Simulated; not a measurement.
`CBS` + `BCC(C)=S` → `CBC(C)=S` + `BCS`  (redistribution)

Gas-phase electronic energies from the program, PBE0-D4/def2-TZVP geometries. CCSD(T)/CBS is the MP2 limit (def2-TZVPP, def2-QZVPP) plus CCSD(T) − MP2 in def2-TZVPP, frozen cores. Functionals use def2-TZVPP. B3LYP here is the variant with VWN-RPA as its local correlation; programs differ in this. One conformer a species, not always the lowest. Close contacts that the SMILES don't draw, and that count in the energies: S···B 2.24 Å in `CBC(C)=S`.

| level | ΔE (kJ/mol) | difference from CCSD(T)/CBS |
| --- | --- | --- |
| PBE-D4 | 94.7 | -14.3 |
| ωB97X-V | 109.7 | 0.7 |
| ωB97M-V | 106.1 | -2.9 |
| B2PLYP | 107.3 | -1.7 |
| PBE0 | 101.7 | -7.3 |
| B3LYP | 104.6 | -4.4 |
| MP2/def2-TZVPP | 110.9 | 1.9 |
| SCS-MP2/def2-TZVPP | 112.2 | 3.2 |
| CCSD/def2-TZVPP | 113.6 | 4.6 |
| CCSD(T)/def2-TZVPP | 110.4 | 1.4 |
| HF/def2-QZVPP | 124.0 | 15.0 |
| MP2/def2-QZVPP | 109.9 | 0.9 |
| SCS-MP2/def2-QZVPP | 111.3 | 2.3 |
| HF/CBS(def2) | 123.9 | 14.9 |
| MP2/CBS(def2) | 109.4 | 0.4 |
| CCSD/CBS(def2) | 112.1 | 3.1 |
| CCSD(T)/CBS | 109.0 | 0 |

Largest T1 diagnostic among the species: 0.018.

From PBE to PBE0 (25 % exact exchange), in def2-TZVPP and without D4, ΔE moves by +7.2 kJ/mol. In def2-TZVPP, CCSD(T) changes the Hartree–Fock value by −14.2 kJ/mol (the triples alone add −3.2 kJ/mol) and MP2 changes it by −13.7 kJ/mol.

CCSD(T)/CBS has its own doubt, a few kJ/mol and more with outer-core shells, so smaller differences from it don't rank the levels.

Wall-clock times of runs on species here (8 to 12 atoms): PBE-D4/def2-TZVPP single point (4 runs), 1.9 to 3.1 s each on 2 to 4 threads; B97M-V/def2-TZVPP single point (2 runs), 7 to 8 s each on 2 threads; MP2/def2-QZVPP single point (4 runs), 12 to 35 s each on 2 to 4 threads; CCSD(T)/def2-TZVPP single point (4 runs), 23 s to 3.1 min each on 2 to 4 threads. The processor was Arm Neoverse V1 (where recorded). Some hosts were shared, so the times are rough. The program was a development build.
